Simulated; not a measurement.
Two members of one family (Series CpNbOX2), computed with an electronic-structure code in the gas phase; def2 core potentials for Nb, no spin–orbit coupling. The two geometries come from different levels. Binding counts from free atoms in the multiplicity of their measured ground term, without zero-point energy. Names give formal oxidation states. The structures are stationary points that may keep the symmetry of their start.

First: NbCpOF2 (singlet, charge 0, PBE0-D4/def2-SVP geometry).

| atom | x (Å) | y (Å) | z (Å) |
| --- | --- | --- | --- |
| Nb1 | -1.1562 | -0.7134 | 0.2688 |
| C2 | 0.9371 | 0.5747 | 0.9750 |
| C3 | 0.1380 | 1.4251 | 0.1801 |
| C4 | 0.0444 | 0.8608 | -1.1206 |
| C5 | 0.7859 | -0.3476 | -1.1246 |
| C6 | 1.3231 | -0.5300 | 0.1768 |
| H7 | 1.1622 | 0.7085 | 2.0331 |
| H8 | -0.3521 | 2.3388 | 0.5136 |
| H9 | -0.5097 | 1.2702 | -1.9647 |
| H10 | 0.8958 | -1.0258 | -1.9699 |
| H11 | 1.9121 | -1.3842 | 0.5083 |
| O12 | -1.9963 | -1.3572 | -1.0545 |
| F13 | -2.4005 | 0.3562 | 1.1884 |
| F14 | -0.7838 | -2.1760 | 1.3902 |

| level | HOMO (eV) | LUMO (eV) | gap (eV) | binding per atom (eV) |
| --- | --- | --- | --- | --- |
| PBE-D4/def2-SVP | -6.58 | -2.75 | 3.83 | 5.37 |
| PBE-D4/def2-TZVP | -6.58 | -2.79 | 3.79 | 5.28 |
| r2SCAN-D4/def2-TZVP | -6.81 | -2.70 | 4.11 | 5.11 |
| PBE0-D4/def2-SVP | -7.80 | -1.93 | 5.87 | 5.17 |
| PBE0-D4/def2-TZVP | -7.72 | -1.91 | 5.82 | 5.10 |

Metal–donor distances: 5 × C 2.42 to 2.56 Å, 1 × O 1.70 Å, 2 × F 1.88 Å.

Second: NbCpO(NMe2)2 (singlet, charge 0, r2SCAN-D4/def2-SVP geometry).

Cartesian coordinates in Å:
```
Nb 0.3943 0.3937 -0.4749
C -0.6990 1.5071 1.6038
C -1.1944 2.1634 0.4456
C -0.1051 2.8227 -0.1881
C 1.0668 2.5590 0.5688
C 0.7012 1.7368 1.6710
H -1.2870 0.9169 2.3087
H -2.2296 2.1652 0.1026
H -0.1532 3.4032 -1.1116
H 2.0739 2.9021 0.3274
H 1.3792 1.3531 2.4337
O 1.3604 0.6865 -1.8660
N -1.2427 -0.4808 -1.2325
C -1.5026 -0.6526 -2.6479
C -2.3371 -0.9551 -0.4177
H -1.6791 -1.7207 -2.8926
H -0.6497 -0.2998 -3.2437
H -2.4077 -0.0924 -2.9662
H -2.1259 -0.8326 0.6581
H -3.2834 -0.4129 -0.6356
H -2.5320 -2.0340 -0.5928
N 1.3890 -1.0709 0.4668
C 0.9151 -1.6924 1.6811
C 2.6845 -1.5786 0.0632
H 0.8187 -2.7912 1.5609
H -0.0770 -1.3094 1.9730
H 1.6053 -1.5164 2.5358
H 3.0119 -1.1039 -0.8722
H 3.4559 -1.3899 0.8401
H 2.6493 -2.6760 -0.0987
```

Question: Estimate the same table for the second.

Answer: 
```tsv
level	HOMO (eV)	LUMO (eV)	gap (eV)	binding per atom (eV)
PBE-D4/def2-SVP	-4.48	-1.33	3.15	4.62
PBE-D4/def2-TZVP	-4.55	-1.44	3.11	4.57
r2SCAN-D4/def2-TZVP	-4.74	-1.31	3.43	4.44
PBE0-D4/def2-SVP	-5.61	-0.54	5.07	4.51
PBE0-D4/def2-TZVP	-5.64	-0.62	5.03	4.45
```

Metal–donor distances: 5 × C 2.50 to 2.60 Å, 1 × O 1.72 Å, 2 × N 2.01 Å.

Timing: 23 timed runs behind this (inputs of 14 to 30 atoms) took 2.9 s to 2.4 min of wall time each (median 14 s), on 2 to 4 threads of AMD EPYC 7R13 or Arm Neoverse V2, plus one NVIDIA H100 GPU for 8 of the runs. Of these: PBE-D4/def2-TZVP single point (4 runs, 14 to 30 atoms), 7 to 18 s each on 2 to 4 threads, plus one NVIDIA H100 GPU for 3 of the runs; PBE0-D4/def2-TZVP single point (4 runs, 14 to 30 atoms), 2.9 to 34 s each on 2 to 4 threads, plus one NVIDIA H100 GPU for 3 of the runs; PBE0-D4/def2-SVP relaxation (14 atoms), 44 s on 2 threads; r2SCAN-D4/def2-SVP relaxation (30 atoms), 1.8 min on 4 threads. The times give a sense of scale, and aren't a controlled comparison. The hosts and some GPUs were shared with other jobs. The program was a development build.
